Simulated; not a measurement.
Values are calculated unless marked as measured or tabulated.
Species: neutral arsenic. Configuration: [Ar] 3d10 4s2 4p2 4d1 (not the ground configuration). Code: a radial shooting solver on a logarithmic mesh with Libxc functionals. Model: Dirac Kohn-Sham, PBE, spin-unpolarised, spherical densities, point nucleus; open shells are shared between the two j in proportion to 2j + 1.

Normalised radial functions P(r) = r R(r) (large component), r in bohr:

```
   r/bohr * 4p1/2, o 4d3/2, + 4d5/2 (the largest magnitude, 0.704, reaches the edge; | marks zero, & curves that meet)
 0.002832                             &
 0.004541                             &
  0.00728                             &
  0.01167                             &*
  0.01871                             &*
     0.03                             & *
  0.04809                             &   *
  0.07648                             &      *
   0.1226                             |&     *
   0.1966                             |+&
   0.3152                     *       | &
   0.5053                  *          | o+
     0.81                             |&*
    1.299                           & |                    *
    2.065                       &     |                          *
    3.311                   &         |               *
    5.309                 &           |   *
    8.511                 &           *
    13.64                      &      *
    21.87                           & *
```

4p1/2: eigenvalue -9.716 eV, 2 radial nodes at r = 0.213, 0.767 bohr, <r> = 2.32 bohr, 90 % of the charge inside 3.54 bohr. 4d3/2: eigenvalue -0.666 eV, 1 radial node at r = 0.948 bohr, <r> = 8.37 bohr, 90 % of the charge inside 13.5 bohr. 4d5/2: eigenvalue -0.663 eV, 1 radial node at r = 0.955 bohr, <r> = 8.40 bohr, 90 % of the charge inside 13.5 bohr.

Cost: the calculation behind this took 0.18 s of wall time on one thread (processor not recorded).
